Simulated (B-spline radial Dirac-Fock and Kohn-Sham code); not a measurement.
# Rn⁵⁺: L2-M23M23 lines in intermediate coupling

System: the Rn⁵⁺ ion in the configuration [Xe] 4f14 5d10 6s2 6p1.

Input file task.json (cfg lists n, l and occupation; rrms is the nuclear radius in fm):

```json
{"items": [{
  "Z": 86,
  "q": 5,
  "cfg": [[1, 0, 2], [2, 0, 2], [2, 1, 6], [3, 0, 2], [3, 1, 6], [3, 2, 10], [4, 0, 2], [4, 1, 6], [4, 2, 10], [4, 3, 14], [5, 0, 2], [5, 1, 6], [5, 2, 10], [6, 0, 2], [6, 1, 1]],
  "A": 222,
  "rrms": 5.6915,
  "do": ["binding", "quiet", "double"]
}]}
```

Launch: `python xray_run.py task.json out`

Level of theory: relaxed Dirac-Fock hole states (ΔSCF) with Breit and QED corrections and a finite nucleus; a radial B-spline solver. The two-hole levels come from diagonalising the Coulomb interaction among the jj configurations; intensities are independent-particle Coulomb rates. Kinetic energies are from the vacuum level. The model has no electron correlation. Open outer shells are spectators and are not coupled to the holes.

```csv
kinetic energy (eV),J,leading jj holes (weight),leading LS term (weight),intensity (%)
8851.6,0,M2M2 (1.00),³P0 (0.65),27.1
9482.3,2,M2M3 (1.00),¹D2 (0.68),49.1
9493.8,1,M2M3 (1.00),³P1 (1.00),22.7
10091.0,0,M3M3 (1.00),¹S0 (0.65),0.7
10113.6,2,M3M3 (1.00),³P2 (0.68),0.4
```

The strongest line, by its leading LS label ¹D2, lies at 9482.3 eV. The mean weight of the leading component is 1.00 in jj and 0.73 in LS coupling, so jj labels describe these levels better.

Run: 88 s of CPU time on 1 thread of Neoverse-N1 (shared host), peak memory 0.62 GiB.

Values without a named source are computed, but for edge energies of neutral atoms, which are taken from tables.
